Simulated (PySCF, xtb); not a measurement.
Be(OH)(OMe) (CH4BeO2), SMILES C[O][Be][OH].

xtb with GFN2-xTB at its own geometry gives an orbital gap of 8.79 eV and a dipole moment of 0.37 D.

Coordinates come from a PBE0-D3(BJ)/def2-SVP optimisation. Other conformers were not sampled.

### Question
What does M06-2X/def2-TZVPD run with PySCF give? (An estimate is asked for; the answer gives what the named calculation found.)

### Answer
gap 9.41 eV (levels -9.61 and -0.20 eV), dipole 1.43 D.
